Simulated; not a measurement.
C4H4MnO10⁻ (relaxed from a model of cis-[Mn(H2O)2(ox)2]-, whose bonding it doesn't keep). The state is a quintet with charge -1. Geometry PBE-D4/def2-SVP; atoms count from 1.

| atom | x (Å) | y (Å) | z (Å) |
| --- | --- | --- | --- |
| C1 | -2.5415 | -0.7623 | 0.1886 |
| C2 | -2.1473 | -1.7989 | -0.9198 |
| C3 | 2.5579 | 0.2759 | 1.0811 |
| C4 | 2.9571 | -0.9054 | 0.1329 |
| Mn5 | 0.2277 | -0.6295 | -0.1218 |
| O6 | -0.6123 | 2.4292 | 0.7509 |
| O7 | 0.0096 | 1.1410 | -1.4409 |
| O8 | -1.4692 | -0.1646 | 0.7043 |
| O9 | -3.6932 | -0.5294 | 0.5067 |
| O10 | -2.9733 | -2.4810 | -1.5001 |
| O11 | -0.8412 | -1.8124 | -1.1484 |
| O12 | 1.2364 | 0.4574 | 1.1016 |
| O13 | 3.3615 | 0.9401 | 1.7071 |
| O14 | 4.1079 | -1.2842 | 0.0093 |
| O15 | 1.9074 | -1.4118 | -0.4992 |
| H16 | 0.2129 | 2.0435 | 1.1438 |
| H17 | -1.2380 | 1.6890 | 0.9614 |
| H18 | -0.2562 | 1.7995 | -0.6988 |
| H19 | -0.8061 | 1.0040 | -1.9585 |

Single mean-field runs in def2-TZVP are fitted with def2-universal-jkfit. In the quintet geometry the species has come apart into loosely held pieces.

Estimate the Mulliken populations from the PBE0/def2-TZVP orbitals of the program.


```csv
atom,charge (e),spin (α − β),d electrons
C1,0.27,0.00,–
C2,0.27,0.00,–
C3,0.30,0.00,–
C4,0.28,0.00,–
Mn5,0.83,4.06,5.20
O6,-0.66,0.00,–
O7,-0.60,0.03,–
O8,-0.49,-0.03,–
O9,-0.33,0.01,–
O10,-0.33,0.01,–
O11,-0.39,-0.03,–
O12,-0.50,-0.04,–
O13,-0.33,0.01,–
O14,-0.33,0.01,–
O15,-0.42,-0.02,–
H16,0.36,0.00,–
H17,0.36,0.00,–
H18,0.36,0.00,–
H19,0.34,0.00,–
```
Mulliken values depend strongly on the basis.

Where does the spin sit?

Summed by element: C 0.01, Mn 4.06, O -0.07, H 0.01, of 4 unpaired in all. Largest on single atoms: Mn5 4.06, O12 -0.04, O8 -0.03.

And the Mayer bond orders between heavy atoms (over 0.3)?

Mn5–O7 0.33 (2.22 Å); Mn5–O8 0.59 (1.94 Å); Mn5–O11 0.72 (1.90 Å); Mn5–O12 0.61 (1.92 Å); Mn5–O15 0.73 (1.89 Å); C1–C2 0.90 (1.57 Å); C1–O8 1.21 (1.33 Å); C1–O9 2.06 (1.22 Å); C2–O10 2.06 (1.22 Å); C2–O11 1.24 (1.33 Å); C3–C4 0.90 (1.57 Å); C3–O12 1.19 (1.33 Å); C3–O13 2.07 (1.22 Å); C4–O14 2.06 (1.22 Å); C4–O15 1.25 (1.33 Å).
